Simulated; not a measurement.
Cf V, configuration [Hg] 5f8 6p5.75 6f0.25 (fractional occupations, a model configuration). All-electron calculation, Dirac Kohn-Sham, LDA (Slater exchange, Perdew-Wang correlation), spin-unpolarised, spherical densities, point nucleus; open shells are shared between the two j in proportion to 2j + 1. Program: a radial shooting solver on a logarithmic mesh with Libxc functionals.

Unscreened Slater integrals over Kohn-Sham orbitals (hartree). Large and small components are both included. Empty in this configuration: 6d3/2.

| integral | value |
|---|---|
| F0(6f7/2,6f7/2) | 0.23258 |
| F2(6f7/2,6f7/2) | 0.12666 |
| F4(6f7/2,6f7/2) | 0.085436 |
| F6(6f7/2,6f7/2) | 0.063618 |
| F0(6f7/2,6f5/2) | 0.23382 |
| F2(6f7/2,6f5/2) | 0.12732 |
| F4(6f7/2,6f5/2) | 0.085822 |
| G2(6f7/2,6f5/2) | 0.12728 |
| G4(6f7/2,6f5/2) | 0.085804 |
| G6(6f7/2,6f5/2) | 0.063870 |
| F0(6f7/2,5f7/2) | 0.29949 |
| F2(6f7/2,5f7/2) | 0.053070 |
| F4(6f7/2,5f7/2) | 0.021978 |
| F6(6f7/2,5f7/2) | 0.013489 |
| G0(6f7/2,5f7/2) | 0.014638 |
| G2(6f7/2,5f7/2) | 0.016630 |
| G4(6f7/2,5f7/2) | 0.013042 |
| G6(6f7/2,5f7/2) | 0.010253 |
| F0(6f7/2,5f5/2) | 0.30003 |
| F2(6f7/2,5f5/2) | 0.051887 |
| F4(6f7/2,5f5/2) | 0.021428 |
| G2(6f7/2,5f5/2) | 0.016568 |
| G4(6f7/2,5f5/2) | 0.012918 |
| G6(6f7/2,5f5/2) | 0.010140 |
| F0(6f7/2,6d3/2) | 0.28022 |
| F2(6f7/2,6d3/2) | 0.10586 |
| G3(6f7/2,6d3/2) | 0.051279 |
| G5(6f7/2,6d3/2) | 0.037418 |
| F0(6f5/2,6f5/2) | 0.23510 |
| F2(6f5/2,6f5/2) | 0.12804 |
| F4(6f5/2,6f5/2) | 0.086266 |
| F0(6f5/2,5f7/2) | 0.30214 |
| F2(6f5/2,5f7/2) | 0.053863 |
| F4(6f5/2,5f7/2) | 0.022164 |
| G2(6f5/2,5f7/2) | 0.016249 |
| G4(6f5/2,5f7/2) | 0.012825 |
| G6(6f5/2,5f7/2) | 0.010102 |
| F0(6f5/2,5f5/2) | 0.30267 |
| F2(6f5/2,5f5/2) | 0.052619 |
| F4(6f5/2,5f5/2) | 0.021567 |
| G0(6f5/2,5f5/2) | 0.014229 |
| G2(6f5/2,5f5/2) | 0.016160 |
| G4(6f5/2,5f5/2) | 0.012685 |
| F0(6f5/2,6d3/2) | 0.28289 |
| F2(6f5/2,6d3/2) | 0.10861 |
| G1(6f5/2,6d3/2) | 0.084413 |
| G3(6f5/2,6d3/2) | 0.054427 |
| F0(5f7/2,5f7/2) | 0.83113 |
| F2(5f7/2,5f7/2) | 0.41601 |
| F4(5f7/2,5f7/2) | 0.27262 |
| F6(5f7/2,5f7/2) | 0.20051 |
| F0(5f7/2,5f5/2) | 0.84075 |
| F2(5f7/2,5f5/2) | 0.42083 |
| F4(5f7/2,5f5/2) | 0.27588 |
| G2(5f7/2,5f5/2) | 0.42019 |
| G4(5f7/2,5f5/2) | 0.27553 |
| G6(5f7/2,5f5/2) | 0.20270 |
| F0(5f7/2,6d3/2) | 0.52138 |
| F2(5f7/2,6d3/2) | 0.18387 |
| G3(5f7/2,6d3/2) | 0.078079 |
| G5(5f7/2,6d3/2) | 0.060005 |
| F0(5f5/2,5f5/2) | 0.85072 |
| F2(5f5/2,5f5/2) | 0.42613 |
| F4(5f5/2,5f5/2) | 0.27952 |
| F0(5f5/2,6d3/2) | 0.52333 |
| F2(5f5/2,6d3/2) | 0.18045 |
| G1(5f5/2,6d3/2) | 0.092562 |
| G3(5f5/2,6d3/2) | 0.073928 |
| F0(6d3/2,6d3/2) | 0.43184 |
| F2(6d3/2,6d3/2) | 0.23534 |

Run time: the run behind this took 0.3 s of wall time on one thread (processor not recorded).
